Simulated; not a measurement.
Input (B3LYP-D3(BJ)/def2-TZVP) for relaxing BrCl as a triplet, an excited state (the ground state is a closed-shell singlet with a shorter bond):

Input:
```yaml
crystal:
  periodic: [false, false, false]
  atoms:
    - {symbol: Cl, position_ang: [1.31163632, -0.00374336, -0.03462402]}
    - {symbol: Br, position_ang: [-1.32824140, 0.03961424, 0.01786304]}
basis:
  gaussian:
    orbitals: def2-TZVP
hamiltonian:
  xc: b3lyp
  dispersion: d3bj
magnetization: {spin_polarized: true, initial_magnetization: 2}
relax: {f_tol: 0.002, max_steps: 150}
```

Output:

```
WARN dft: RAYON_NUM_THREADS=1 ignored (pool sized by the plan → 1); use --threads N
Functional definition: B3LYP
integrals: 0.03 GiB planned
579 factors; integrals over basis functions are off by at most 2.6e-4 eV
mean field: 0.39 GiB planned
mean field evaluation 1: about -82567.4905 eV, gradient 1.2e1 eV
mean field evaluation 2: about -82560.8595 eV, gradient 3.3e1 eV
mean field evaluation 4: about -82568.3413 eV, gradient 1.7e0 eV
mean field evaluation 8: about -82568.3814 eV, gradient 2.0e-1 eV
mean field evaluation 16: about -82568.3818 eV, gradient 2.5e-4 eV
mean field evaluation 32: about -82568.1456 eV, gradient 1.4e0 eV
mean field -82568.38181437 eV, -3034.3320648189 hartree, gradient 4.9e-5 eV, S^2 2.005476; 4 other end points of the search recorded, 0 dependent functions left out
the calculation of the forces begins
reference -82568.38201494 eV, -3034.3320721896 hartree; 27, 25 occupied and 58, 60 virtual orbitals, 579 factors
relax step   1: F+E_penalty+E_count = -82568.44414417 eV  Δ(F+E_penalty+E_count) = +0.000e0 eV  max|allowed force component| = 4.255e-1 eV/Å  Δτ_max = 0.0000 Å  (80 SCF iters, accepted)
these checks for a lower state are left out or cut short: starts, cluster_reference, orbital_swaps, neighbouring_geometries, increment
integrals: 0.03 GiB planned
579 factors; integrals over basis functions are off by at most 2.6e-4 eV
mean field: 0.39 GiB planned
mean field -82568.39898931 eV, -3034.3326959861 hartree, gradient 1.9e-5 eV, S^2 2.005395; 0 other end points of the search recorded, 0 dependent functions left out
the calculation of the forces begins
reference -82568.39918863 eV, -3034.3327033111 hartree; 27, 25 occupied and 58, 60 virtual orbitals, 579 factors
relax step   2: F+E_penalty+E_count = -82568.46191215 eV  Δ(F+E_penalty+E_count) = -1.777e-2 eV  max|allowed force component| = 1.321e-1 eV/Å  Δτ_max = 0.0311 Å  (44 SCF iters, accepted)
these checks for a lower state are left out or cut short: starts, cluster_reference, orbital_swaps, neighbouring_geometries, increment
integrals: 0.03 GiB planned
579 factors; integrals over basis functions are off by at most 2.9e-4 eV
mean field: 0.39 GiB planned
mean field -82568.40026179 eV, -3034.3327427490 hartree, gradient 1.6e-5 eV, S^2 2.005356; 0 other end points of the search recorded, 0 dependent functions left out
the calculation of the forces begins
reference -82568.40046057 eV, -3034.3327500542 hartree; 27, 25 occupied and 58, 60 virtual orbitals, 579 factors
relax step   3: F+E_penalty+E_count = -82568.46342943 eV  Δ(F+E_penalty+E_count) = -1.517e-3 eV  max|allowed force component| = 2.698e-2 eV/Å  Δτ_max = 0.0140 Å  (37 SCF iters, accepted)
these checks for a lower state are left out or cut short: starts, cluster_reference, orbital_swaps, neighbouring_geometries, increment
integrals: 0.03 GiB planned
579 factors; integrals over basis functions are off by at most 2.8e-4 eV
mean field: 0.39 GiB planned
mean field -82568.40035919 eV, -3034.3327463282 hartree, gradient 1.2e-5 eV, S^2 2.005362; 0 other end points of the search recorded, 0 dependent functions left out
the calculation of the forces begins
reference -82568.40055805 eV, -3034.3327536364 hartree; 27, 25 occupied and 58, 60 virtual orbitals, 579 factors
relax step   4: F+E_penalty+E_count = -82568.46349020 eV  Δ(F+E_penalty+E_count) = -6.077e-5 eV  max|allowed force component| = 1.417e-3 eV/Å  Δτ_max = 0.0021 Å  (34 SCF iters, accepted)
integrals: 0.03 GiB planned
579 factors; integrals over basis functions are off by at most 2.8e-4 eV
mean field: 0.39 GiB planned
mean field evaluation 64: about -82562.4818 eV, gradient 3.0e1 eV
mean field evaluation 96: about -82568.3849 eV, gradient 9.6e-1 eV
mean field -82568.40035919 eV, -3034.3327463282 hartree, gradient 1.2e-5 eV, S^2 2.005362; 6 other end points of the search recorded, 0 dependent functions left out
the calculation of the forces begins
reference -82568.40055805 eV, -3034.3327536364 hartree; 27, 25 occupied and 58, 60 virtual orbitals, 579 factors
Total energy: -82568.46368906 eV, -3034.3350736582 hartree
Atom 0 at     1.268645    -0.003037    -0.033769 Å, force     0.001417    -0.000023    -0.000028 eV/Å
Atom 1 at    -1.285250     0.038908     0.017008 Å, force    -0.001417     0.000023     0.000028 eV/Å
Dipole moment:    -0.172271     0.002829     0.003425 e Å
```
